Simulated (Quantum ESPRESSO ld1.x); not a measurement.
Species: Si3+. Configuration: [Ne] 3s1 (the NIST ground configuration). All-electron calculation, non-relativistic Kohn-Sham, exchange-only PBE, spin-unpolarised, spherical densities, point nucleus. Program: ld1.x of Quantum ESPRESSO 7.5.

Normalised radial functions P(r) = r R(r), r in bohr:

```
   r/bohr * 2p (the largest magnitude, 1.31, reaches the edge; | marks zero)
 0.008172 *
  0.01039 *
   0.0131 |*
  0.01665 |*
    0.021 |*
   0.0267 | *
  0.03367 |  *
  0.04281 |    *
  0.05442 |      *
  0.06863 |          *
  0.08724 |               *
     0.11 |                    *
   0.1399 |                            *
   0.1764 |                                    *
   0.2242 |                                            *
   0.2828 |                                                  *
   0.3595 |                                                      *
   0.4534 |                                                     *
   0.5763 |                                               *
   0.7268 |                                     *
    0.924 |                         *
    1.165 |               *
    1.481 |      *
    1.868 |  *
    2.375 |*
    2.995 *
    3.807 *
    4.802 *
    6.104 *
```

2p: eigenvalue -130.66 eV, 0 radial nodes, <r> = 0.535 bohr, 90 % of the charge inside 0.899 bohr.

Cost: the run behind this needed 1 s (wall time) on one thread (processor not recorded).
